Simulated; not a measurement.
Correlation energies from several functionals, in hartree. Species: Fr [Rn] 7s1; Cd [Kr] 4d10 5s2; Zn [Ar] 3d10 4s2; B4+ 1s1; Mc [Rn] 5f14 6d10 7s2 7p3. All-electron calculation, non-relativistic Kohn-Sham, exchange-only LDA, spin-polarised, spherical densities, point nucleus. Program: a radial shooting solver on a logarithmic mesh with Libxc functionals. Every spin shell is full or empty, so the densities are truly spherical. Functionals are evaluated on that one density, not self-consistently.

PW92: Fr -9.0752; Cd -4.5479; Zn -2.6504; B4+ -0.040457; Mc -12.514
PZ: Fr -9.0858; Cd -4.5461; Zn -2.6463; B4+ -0.040660; Mc -12.531
PBEsol: Fr -6.0008; Cd -2.8675; Zn -1.6054; B4+ -0.0086990; Mc -8.4569
P86: Fr -6.0332; Cd -2.8715; Zn -1.5927; B4+ 0.0041676; Mc -8.5116
PW91: Fr -5.7522; Cd -2.7338; Zn -1.5185; B4+ -0.0083053; Mc -8.1322
OP (B88): Fr -4.6117; Cd -2.3486; Zn -1.3739; B4+ 0; Mc -6.3040
TPSS: Fr -5.3607; Cd -2.5334; Zn -1.4027; B4+ 0; Mc -7.6055
B95: Fr -6.6718; Cd -3.0745; Zn -1.6734; B4+ 0; Mc -9.5371
Tao-Mo: Fr -5.2454; Cd -2.4436; Zn -1.3335; B4+ 0; Mc -7.4805

Run times: 5 timed runs behind this took 0.08 to 0.52 s of wall time each (median 0.3 s), on one thread (processor not recorded).
